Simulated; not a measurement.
Results of a calculation; reference values are marked as such.
Valence configurations of U (all share [Rn]). Code: a radial shooting solver on a logarithmic mesh with Libxc functionals. Model: Dirac Kohn-Sham, PBE, spin-unpolarised, spherical densities, point nucleus; open shells fill j = l - 1/2 first. Energies are relative to 5f3 6d1 7s2; eigenvalues in eV.

| valence | E (eV) | e(5f5/2) | e(6d3/2) | e(7p1/2) | e(7s1/2) |
|---|---|---|---|---|---|
| 5f3 6d1 7s2 | 0.000 | -3.363 | -2.517 | - | -4.172 |
| 5f4 6d1 7s1 | 2.133 | -0.312 | -1.450 | - | -3.545 |
| 5f4 7s2 | 0.080 | -0.887 | - | - | -3.806 |
| 5f3 6d0.5 7s2 7p0.5 | 0.567 | -4.413 | -3.237 | -1.932 | -4.697 |
| 5f1 6d1 7s2 7p2 | 12.553 | -14.399 | -7.355 | -3.249 | -6.900 |
| 5f2 6d2 7s2 | 1.905 | -6.312 | -3.298 | - | -4.498 |
| 5f3 6d0.5 7s1 7p1.5 | 3.385 | -5.383 | -3.976 | -2.385 | -5.252 |
| 5f2.5 6d0.5 7s2 7p1 | 2.341 | -7.016 | -4.406 | -2.368 | -5.397 |
| 5f3 7s2 7p1 | 1.308 | -5.490 | - | -2.296 | -5.207 |
| 5f2.5 6d1.5 7s2 | 0.681 | -4.798 | -2.906 | - | -4.344 |

NIST lists [Rn] 5f3 6d1 7s2 as the ground configuration; this level of theory agrees among the configurations tried. The energies are those of spherical spin-averaged densities, not of single terms.

Run times: 10 timed runs behind this needed 0.21 to 0.35 s of wall time each (median 0.23 s), on one thread of Intel Xeon Platinum 8375C. The hosts were shared with other jobs, which can slow a run.
